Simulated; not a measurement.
A geometry relaxed with PBE0-D3(BJ)/def2-TZVP, charge 0, multiplicity 3:

```xyz
3

F      1.3316    -0.2340     0.0000
Si    -0.0647     0.5598     0.0000
H     -1.2670    -0.3259     0.0000
```

Question: Write the SMILES and the bond lengths and angles.

Answer: `F[SiH]`
Bond lengths (Å): F1–Si2 1.606, Si2–H3 1.493. Bond angles (°): F1–Si2–H3 114.0.
